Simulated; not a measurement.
The neptunium ion Np+, 92 electrons, occupied as [Rn] 5f4 6d1 7s1. Calculated with a radial shooting solver on a logarithmic mesh with Libxc functionals: Dirac Kohn-Sham, PBE, spin-unpolarised, spherical densities, finite nucleus; open shells fill j = l - 1/2 first; Fermi nuclear charge, rms radius 5.7436 fm.

Normalised radial functions P(r) = r R(r) (large component), r in bohr:

```
   r/bohr * 6d3/2 (the largest magnitude, 0.643, reaches the edge; | marks zero)
 0.003076                             *
 0.004235                             *
 0.005833                             *
 0.007968                             *
  0.01097                             *
  0.01511                             *
  0.02065                             |*
  0.02843                             | *
  0.03915                             |  *
  0.05349                             |   *
  0.07366                             |    *
   0.1014                             |    *
   0.1386                             |*
   0.1908                        *    |
   0.2628                     *       |
   0.3591                          *  |
   0.4945                             |      *
   0.6809                             |           *
   0.9377                             |   *
    1.281                  *          |
    1.764     *                       |
     2.43  *                          |
    3.319        *                    |
    4.571                 *           |
    6.295                        *    |
      8.6                            *|
    11.84                             *
```

6d3/2: eigenvalue -8.142 eV, 3 radial nodes at r = 0.150, 0.400, 1.03 bohr, <r> = 2.85 bohr, 90 % of the charge inside 4.39 bohr.

Run time: the run behind this took 0.2 s (wall time) on one thread of Arm Neoverse V2. The host was shared with other jobs, which can slow a run.
